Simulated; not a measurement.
Species: the mendelevium ion Md92+. Configuration: [He] 2s2 2p5 (the NIST ground configuration). Method: scalar-relativistic Kohn-Sham, PBE, spin-unpolarised, spherical densities, point nucleus; computed with a radial shooting solver on a logarithmic mesh with Libxc functionals.

Unscreened Slater integrals over Kohn-Sham orbitals (eV). Empty in this configuration: 3s.

| integral | value |
|---|---|
| F0(2p,2p) | 533.94 |
| F2(2p,2p) | 250.16 |
| F0(2p,2s) | 516.45 |
| G1(2p,2s) | 303.60 |
| F0(2p,1s) | 734.34 |
| G1(2p,1s) | 135.49 |
| F0(2p,3s) | 268.90 |
| G1(2p,3s) | 29.774 |
| F0(2s,2s) | 508.24 |
| F0(2s,1s) | 733.56 |
| G0(2s,1s) | 83.044 |
| F0(2s,3s) | 267.27 |
| G0(2s,3s) | 24.371 |
| F0(1s,1s) | 2244.8 |
| F0(1s,3s) | 320.58 |
| G0(1s,3s) | 19.487 |
| F0(3s,3s) | 207.03 |

Derived for the open shells (J is the average intra-shell exchange parameter used in DFT+U). 2p: J = F2/5 = 50.03 eV.

Timing: the run behind this took 0.06 s of wall time on one thread (processor not recorded).
